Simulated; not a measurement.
Consider the redistribution: `C=C[SiH](F)N[SiH2]F` + `CO[SiH2][GeH3]` → `C=C[SiH](F)[GeH3]` + `CO[SiH2]N[SiH2]F`.

Isolated molecules relaxed with PBE0-D4/def2-TZVP; ΔE leaves out vibrations. CCSD(T)/CBS is the MP2 limit (def2-TZVPP, def2-QZVPP) plus CCSD(T) − MP2 in def2-TZVPP, frozen cores. Functionals use def2-TZVPP. For Ge outer-core shells are correlated without core-valence functions, which leaves a few kJ/mol of doubt a bond. Scalar relativity is left out up to krypton. Each species was taken in one conformer, which may not be the lowest.

```csv
level,ΔE (kJ/mol),difference from CCSD(T)/CBS
PBE-D4,9.3,0.6
r2SCAN-D4,10.2,1.5
PBE0-D4,9.8,1.1
ωB97M-V,9.7,1.0
B2PLYP,6.5,-2.2
r2SCAN,9.3,0.6
PBE0,6.9,-1.8
HF/def2-TZVPP,5.7,-3.0
MP2/def2-TZVPP,8.4,-0.3
SCS-MP2/def2-TZVPP,7.6,-1.1
CCSD/def2-TZVPP,8.8,0.1
CCSD(T)/def2-TZVPP,9.3,0.6
HF/def2-QZVPP,5.1,-3.6
MP2/def2-QZVPP,7.9,-0.8
SCS-MP2/def2-QZVPP,7.1,-1.6
HF/CBS(def2),5.0,-3.7
CCSD(T)/CBS,8.7,0
```

Largest T1 diagnostic among the species: 0.012.

The D4 term adds +5.0 kJ/mol with B3LYP and +3.0 kJ/mol with PBE0; it sums over pairs of atoms, weighted by their polarisabilities, and B3LYP, whose exchange is more repulsive, gets the larger term.

B3LYP here is the variant with VWN-RPA as its local correlation; programs differ in this.

CCSD(T)/CBS has its own doubt, a few kJ/mol and more with outer-core shells, so smaller differences from it don't rank the levels.

Wall times of runs on species here (12 to 14 atoms): PBE-D4/def2-TZVPP single point (4 runs), 2.4 to 3.9 s each on 2 to 4 threads, plus one NVIDIA H100 GPU for 3 of the runs; CCSD(T)/def2-QZVPP single point, 2.6 min on one NVIDIA H100 GPU, with 2 threads. They ran on AMD EPYC 7R13 or Arm Neoverse V1 (where recorded). Some hosts and some GPUs were shared, and the program was a development build.
